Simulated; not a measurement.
Isolated molecules relaxed with PBE0-D4/def2-TZVP; ΔE leaves out vibrations. CCSD(T)/CBS is the MP2 limit (def2-TZVPP, def2-QZVPP) plus CCSD(T) − MP2 in def2-TZVPP, frozen cores. Functionals use def2-TZVPP. B3LYP here is the variant with VWN-RPA as its local correlation; programs differ in this. One conformer a species, not always the lowest.

`OB(O)O[SiH3]` + `O=Cc1ccc[nH]1` → `OB(O)c1ccc[nH]1` + `O=CO[SiH3]`  (formal exchange of groups at a B–O bond)

```tsv
level	ΔE (kJ/mol)	difference from CCSD(T)/CBS
PBE-D4	83.0	-6.9
r2SCAN-D4	91.5	1.6
PBE0-D4	87.6	-2.3
B3LYP-D4	93.4	3.5
ωB97X-V	84.1	-5.8
ωB97M-V	86.0	-3.9
B2PLYP	92.5	2.6
PBE	83.8	-6.1
r2SCAN	91.8	1.9
PBE0	88.3	-1.6
B3LYP	94.6	4.7
HF/def2-TZVPP	102.0	12.1
MP2/def2-TZVPP	90.0	0.1
SCS-MP2/def2-TZVPP	91.4	1.5
CCSD/def2-TZVPP	90.5	0.6
CCSD(T)/def2-TZVPP	88.3	-1.6
HF/def2-QZVPP	102.9	13.0
MP2/def2-QZVPP	91.2	1.3
SCS-MP2/def2-QZVPP	92.9	3.0
HF/CBS(def2)	103.0	13.1
MP2/CBS(def2)	91.7	1.8
CCSD/CBS(def2)	92.2	2.3
CCSD(T)/CBS	89.9	0
```

Largest T1 diagnostic among the species: 0.016.

From PBE to PBE0 (25 % exact exchange), in def2-TZVPP and without D4, ΔE moves by +4.4 kJ/mol. In def2-TZVPP, CCSD(T) changes the Hartree–Fock value by −13.7 kJ/mol (the triples alone add −2.3 kJ/mol) and MP2 changes it by −12.0 kJ/mol.

CCSD(T)/CBS has its own doubt, a few kJ/mol and more with outer-core shells, so smaller differences from it don't rank the levels.

Wall times of runs on species here (8 to 14 atoms): PBE0-D4/def2-TZVPP single point (4 runs), 2.3 to 3.5 s each on 2 to 4 threads, plus one NVIDIA H100 GPU for 2 of the runs; PBE0-D4/def2-TZVP vibrational analysis (3 runs), 78 s to 2 min each on 2 to 4 threads, plus one NVIDIA H100 GPU for one of the runs. They ran on various AMD EPYC and Arm Neoverse processors. The hosts and some GPUs were shared with other jobs. The program was a development build.
